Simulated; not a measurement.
# Counterpoise correction, worked out

The pair of CO (SMILES [C-]#[O+], atoms 1–2) and BF3 (SMILES FB(F)F, atoms 3–6), both closed shells, in one local arrangement (a lower one may exist), relaxed at PBE0-D4/def2-TZVP:

```
6
angstrom
C -0.3371 -0.2187 -2.8206
O -0.2029 -0.1326 -1.7078
F -0.7727 -0.8411 1.3148
B 0.1341 0.0873 1.1250
F -0.2194 1.3496 1.0787
F 1.3979 -0.2444 1.0099
```

Program: an electronic-structure code. Basis: def2-TZVPPD. Cores are frozen in the correlated methods.

MP2 total energies in eV:

| system | geometry | basis functions | energy |
| --- | --- | --- | --- |
| pair | pair | all | -11900.21459 |
| CO | as in the pair | all (partner as ghosts) | -3078.70301 |
| BF3 | as in the pair | all (partner as ghosts) | -8821.46807 |
| CO | as in the pair | its own | -3078.69357 |
| BF3 | as in the pair | its own | -8821.45452 |
| CO | free (PBE0-D4 minimum) | its own | -3078.69228 |
| BF3 | free (PBE0-D4 minimum) | its own | -8821.45485 |

Work out the interaction energy with and without the counterpoise correction, the superposition error, and the binding energy from the relaxed fragments.

Without correction: -11900.21459 − (-3078.69357) − (-8821.45452) = -0.06650 eV.
With correction (each fragment in the whole basis): -11900.21459 − (-3078.70301) − (-8821.46807) = -0.04351 eV = -1.00 kcal/mol.
The superposition error is the difference, 0.02299 eV, 35 % of the uncorrected value: each fragment borrows its partner's functions.
Deformation from the free shapes: -0.00129 eV for CO and 0.00033 eV for BF3 (a small negative value is possible, since the free shapes are minima of another method).
Binding energy from relaxed fragments: -0.04351 + (-0.00129) + 0.00033 = -0.04447 eV = -1.03 kcal/mol (electronic, without zero-point energy; negative means bound). For comparison, the corrected interaction energy by CCSD(T) at an estimated basis limit (MP2 extrapolated from triple and quadruple zeta, plus CCSD(T) − MP2 in triple zeta) is -0.063 eV.

T1 diagnostic: at most 0.020.

For scale, one of the runs: CCSD(T)/def2-TZVPPD, 234 basis functions, launched by `dft run in.yaml --threads 4 --pin off --events-out ev --progress --plain --max-ram 9574MiB`. Time: 81 s of wall clock on 4 CPU threads of an Intel Xeon Platinum 8488C; the host was shared. Peak host memory: 4.8 GiB.
